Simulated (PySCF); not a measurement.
Intended: Cl2Y (SMILES [Cl][Y+][Cl]), charge +1, singlet, geometry from GFN2-xTB (such geometries of metal compounds can be far from the true shape) (the multiplicity is a formal guess) (all electrons, no relativity), HF/3-21G in PySCF.

Here is a job for PySCF.
```python
from pyscf import gto, scf

mol = gto.M(
    atom='''
Y     0.575910   -0.037251    0.562398
Cl    0.554801    0.353364   -1.869131
Cl   -1.876005   -0.267905    0.578924
''',
    basis='3-21g',
    charge=1,
    spin=0,
    verbose=4,
)

mf = scf.RHF(mol)
mf.kernel
print('E =', mf.e_tot)
```

It wrote (shortened):

```
PySCF version 2.14.0

[INPUT] verbose = 4
[INPUT] num. atoms = 3
[INPUT] num. electrons = 72
[INPUT] charge = 1
[INPUT] spin (= nelec alpha-beta = 2S) = 0
[INPUT] symmetry False subgroup None
[INPUT] Mole.unit = angstrom
[INPUT] Symbol           X                Y                Z      unit          X                Y                Z       unit  Magmom
[INPUT]  1 Y      0.575910000000  -0.037251000000   0.562398000000 AA    1.088312172398  -0.070394187866   1.062778193003 Bohr   0.0
[INPUT]  2 Cl     0.554801000000   0.353364000000  -1.869131000000 AA    1.048421943635   0.667761182281  -3.532145680934 Bohr   0.0
[INPUT]  3 Cl    -1.876005000000  -0.267905000000   0.578924000000 AA   -3.545135658315  -0.506267077402   1.094007806938 Bohr   0.0

nuclear repulsion = 328.54340275084
number of shells = 28
number of NR pGTOs = 135
number of NR cGTOs = 62
basis = 3-21g
ecp = {}
E = 0
```

Question: Why isn't this the intended calculation, and what should change?

Answer: mf.kernel was named but not called. No SCF is run; the script ends without an error and prints an energy of 0. Mend: mf.kernel().
```diff
 mf = scf.RHF(mol)
-mf.kernel
-print('E =', mf.e_tot)
+mf.kernel()
```
The mended run converges to -4230.19420 Eh.
